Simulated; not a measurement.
One start relaxed at several levels (unnamed code in def2-TZVP; PBE unrestricted, r2SCAN unrestricted, B3LYP (VWN5) unrestricted, PBE0 unrestricted): CrH4, multiplicity 1.

```xyz
5

Cr    -0.0123     0.0322    -0.0066
H     -0.0078    -0.0092     1.6819
H      1.6296    -0.0375    -0.5334
H     -0.7903     1.4198    -0.5616
H     -0.8191    -1.4053    -0.5804
```
Charge 0, spin multiplicity 1.

Bonds are judged by distance (1.2 times the sum of covalent radii, 1.32 for bridging hydrogen, 1.5 where pieces are held stiffly; atoms across a flat four-ring of two O, N, S or halogen bridges, and doubly bridged s-block atoms, are not joined).

The multiplicity alone is fixed; the levels may sit in different spatial states. All four ends are close to a regular tetrahedron, and their point-group labels rest on slight distortions. CCSD(T) was run as well and is left out as doubtful (T1 = 0.067).

```csv
level,first stationary point,lowering from it (kcal/mol),final structure,point group,Cr–H bonds (Å),lowest mode (cm⁻¹),"rough cost (core-s, shared machine)"
PBE,minimum,0.0,"same bonds, tetrahedral",D2d,1.587 to 1.588,427,100
r2SCAN,minimum,0.0,"same bonds, tetrahedral",D2d,1.577,363,300
B3LYP (VWN5),minimum,0.0,"same bonds, tetrahedral",Td,1.578 to 1.579,152,200
PBE0,minimum,0.0,"same bonds, tetrahedral",C2v,…,…,200
```

Q: Estimate the withheld PBE0 entries.

A: 
- PBE0, Cr–H bonds (Å): 1.573
- PBE0, lowest mode (cm⁻¹): 382

PBE: At this level the state lies 15.1 kcal/mol above the end found at multiplicity 3.
PBE, B3LYP (VWN5), PBE0: With <S²> = 1.00, this M_S = 0 solution mixes singlet and triplet and is not a pure singlet.
r2SCAN: At this level the state lies 20.3 kcal/mol above the end found at multiplicity 3, a state with doubts of its own.
r2SCAN: With <S²> = 1.01, this M_S = 0 solution mixes singlet and triplet and is not a pure singlet.
B3LYP (VWN5): At this level the state lies 17.2 kcal/mol above the end found at multiplicity 3, a state with doubts of its own.
PBE0: At this level the state lies 19.0 kcal/mol above the end found at multiplicity 3, a state with doubts of its own.
